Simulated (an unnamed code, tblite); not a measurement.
Species of one formula, C15H21CrO9 (quartet), each relaxed with PBE-D4/def2-SVP in the unnamed code.

The xTB rows come from tblite. Correlated methods freeze 29 core orbitals; core or outer-core shells of Cr are correlated, in sets that lack core-valence functions. Single mean-field runs in def2-SVP, def2-TZVP are fitted with def2-universal-jkfit.

Other spin states weren't relaxed.

A:

```xyz
46

C    -2.2202    0.8626   -1.5425
C    -2.8781    1.8587   -2.4699
C    -2.9084   -0.2994   -1.1654
C    -2.3487   -1.2723   -0.2958
C    -2.6127   -3.3216    0.8480
C     1.7242    2.5837    0.4158
C     2.8690    3.4469   -0.0602
C     0.9535    2.9857    1.5143
C    -0.1367    2.2217    2.0055
C    -1.8726    1.9971    3.5910
C     2.1649   -1.7796    0.8597
C     2.9258   -2.3771    2.0211
C     2.3690   -2.2721   -0.4367
C     1.6904   -1.7511   -1.5691
C     1.3503   -1.8169   -3.9056
Cr    0.1724    0.1674   -0.0094
O    -1.0317    1.1848   -1.1645
O    -3.1496   -2.3255   -0.0259
O    -1.2011   -1.2498    0.2412
O     1.5491    1.5034   -0.2663
O    -0.7705    2.7471    3.0739
O    -0.5647    1.1176    1.5501
O     1.3577   -0.8278    1.1789
O     2.0140   -2.3264   -2.7456
O     0.8292   -0.8196   -1.5859
H    -2.9059    2.8531   -1.9794
H    -2.2573    1.9737   -3.3822
H    -3.9028    1.5620   -2.7594
H    -3.9227   -0.4834   -1.5391
H    -3.4031   -4.0863    0.9556
H    -2.3567   -2.8910    1.8376
H    -1.6939   -3.7749    0.4230
H     3.7990    2.8433   -0.0849
H     2.6724    3.7713   -1.1029
H     3.0235    4.3376    0.5757
H     1.1844    3.9233    2.0336
H    -2.2557    2.5775    4.4497
H    -1.5505    0.9887    3.9218
H    -2.6662    1.8726    2.8261
H     3.4758   -1.5731    2.5511
H     2.2058   -2.8024    2.7504
H     3.6356   -3.1642    1.7074
H     3.0862   -3.0830   -0.6104
H     1.7516   -2.3925   -4.7592
H     1.5538   -0.7352   -4.0402
H     0.2521   -1.9546   -3.8312
```

B:

```csv
atom,x (Å),y (Å),z (Å)
C1,1.198,-1.170,-2.546
C2,1.815,-0.996,-3.914
C3,0.904,-2.453,-2.068
C4,0.325,-2.681,-0.791
C5,-0.471,-4.242,0.792
C6,-0.278,2.940,-0.723
C7,0.244,4.358,-0.707
C8,-1.548,2.667,-1.246
C9,-2.092,1.356,-1.292
C10,-3.902,-0.038,-1.892
C11,2.405,0.041,1.866
C12,3.886,-0.119,2.114
C13,1.536,0.279,2.940
C14,0.135,0.436,2.771
C15,-1.968,0.822,3.774
Cr16,0.282,0.149,-0.120
O17,0.991,-0.067,-1.910
O18,0.103,-3.978,-0.490
O19,0.003,-1.810,0.070
O20,0.535,2.067,-0.232
O21,-3.330,1.270,-1.824
O22,-1.545,0.285,-0.891
O23,2.057,-0.059,0.628
O24,-0.556,0.652,3.911
O25,-0.515,0.391,1.685
H26,1.169,-0.334,-4.527
H27,2.791,-0.480,-3.811
H28,1.962,-1.957,-4.441
H29,1.120,-3.333,-2.686
H30,-0.557,-5.341,0.865
H31,-1.471,-3.772,0.889
H32,0.172,-3.852,1.608
H33,0.512,4.640,0.331
H34,1.180,4.408,-1.301
H35,-0.485,5.085,-1.110
H36,-2.166,3.481,-1.643
H37,-4.898,0.092,-2.353
H38,-4.003,-0.485,-0.882
H39,-3.278,-0.717,-2.508
H40,4.221,-1.102,1.723
H41,4.438,0.654,1.541
H42,4.151,-0.040,3.185
H43,1.931,0.350,3.960
H44,-2.351,1.002,4.795
H45,-2.441,-0.083,3.341
H46,-2.206,1.684,3.117
```

Estimate their order by electronic energy at PBE0-D4/def2-TZVP, counted from the lowest.

A (0.00) < B (0.00), in eV. Gaps under about 2 kJ/mol are ties within the noise of geometry and basis.

Do the other levels pick the same lowest one?

Not GFN1-xTB, LDA (SPW92)/def2-TZVP, PBE-D4/def2-SVP, PBE-D4/def2-TZVP, RPA@PBE/def2-SVP. Energies above each level's lowest (eV):

```json
{"level": "GFN1-xTB", "A": "0.00", "B": "0.00"}
{"level": "GFN2-xTB", "A": "0.00", "B": "0.00"}
{"level": "HF/STO-3G", "A": "0.00", "B": "0.02"}
{"level": "HF/def2-SVP", "A": "0.00", "B": "0.01"}
{"level": "LDA (SPW92)/def2-TZVP", "A": "0.00", "B": "0.00"}
{"level": "PBE-D4/def2-SVP", "A": "0.00", "B": "0.00"}
{"level": "PBE-D4/def2-TZVP", "A": "0.00", "B": "0.00"}
{"level": "r2SCAN-D4/def2-TZVP", "A": "0.00", "B": "0.00"}
{"level": "PBE0-D4/def2-SVP", "A": "0.00", "B": "0.00"}
{"level": "PBE0-D4/def2-TZVP", "A": "0.00", "B": "0.00"}
{"level": "RPA@PBE/def2-SVP", "A": "0.00", "B": "0.00"}
{"level": "MP2/def2-SVP", "A": "0.00", "B": "0.00"}
```
Point groups (tolerance 0.1 Å): A not assigned, B not assigned. A and B have the same bonds, so they are conformers or stereoisomers.

Cost: timed runs behind this (inputs of 46 atoms), on AMD EPYC 7R13, plus one NVIDIA H100 GPU. Of these: PBE-D4/def2-SVP single point in the unnamed code (2 runs), 6 to 6.5 s each on one NVIDIA H100 GPU, with 2 threads; PBE0-D4/def2-SVP single point in the unnamed code (2 runs), 7.5 to 10 s each on one NVIDIA H100 GPU, with 2 threads; PBE0-D4/def2-TZVP single point in the unnamed code (2 runs), 9.1 to 11 s each on one NVIDIA H100 GPU, with 2 threads; MP2/def2-SVP single point in the unnamed code (2 runs), 8 to 14 s each on one NVIDIA H100 GPU, with 2 threads; r2SCAN-D4/def2-TZVP single point in the unnamed code (2 runs), 12 s each on one NVIDIA H100 GPU, with 2 threads. Each time covers all that its run computed. The hosts and some GPUs were shared with other jobs. The unnamed code was a development build.
